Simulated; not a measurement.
All-electron atom: Rn57+ in [Ar] 3d10 4s1. Method: Dirac Kohn-Sham, relativistic LDA (MacDonald-Vosko exchange, VWN5 correlation), spin-unpolarised, spherical densities, finite nucleus; Fermi nuclear charge, rms radius 5.6915 fm; computed with a radial shooting solver on a logarithmic mesh with Libxc functionals.

Unscreened Slater integrals over Kohn-Sham orbitals (cm^-1). Large and small components are both included. Empty in this configuration: 4p1/2.

integral           value
F0(4s1/2,4s1/2)   625840
F0(4s1/2,3d5/2)   780560
G2(4s1/2,3d5/2)    76781
F0(4s1/2,3d3/2)   785540
G2(4s1/2,3d3/2)    75554
F0(4s1/2,3p3/2)   764300
G1(4s1/2,3p3/2)    80801
F0(4s1/2,4p1/2)   631740
G1(4s1/2,4p1/2)   415750
F0(3d5/2,3d5/2)  1343900
F2(3d5/2,3d5/2)   691850
F4(3d5/2,3d5/2)   446810
F0(3d5/2,3d3/2)  1365300
F2(3d5/2,3d3/2)   698310
G2(3d5/2,3d3/2)   680260
G4(3d5/2,3d3/2)   439050
F0(3d5/2,3p3/2)  1245900
F2(3d5/2,3p3/2)   594670
G1(3d5/2,3p3/2)   626640
G3(3d5/2,3p3/2)   420150
F0(3d5/2,4p1/2)   796420
G3(3d5/2,4p1/2)    81156
F0(3d3/2,3d3/2)  1388300
F2(3d3/2,3d3/2)   706540
F0(3d3/2,3p3/2)  1262700
F2(3d3/2,3p3/2)   591940
G1(3d3/2,3p3/2)   610440
G3(3d3/2,3p3/2)   409140
F0(3d3/2,4p1/2)   802000
G1(3d3/2,4p1/2)    79700
F0(3p3/2,3p3/2)  1189400
F2(3p3/2,3p3/2)   590760
F0(3p3/2,4p1/2)   779270
G2(3p3/2,4p1/2)    84432
F0(4p1/2,4p1/2)   638530

Timing: the calculation behind this took 0.09 s of wall time on one thread (processor not recorded).
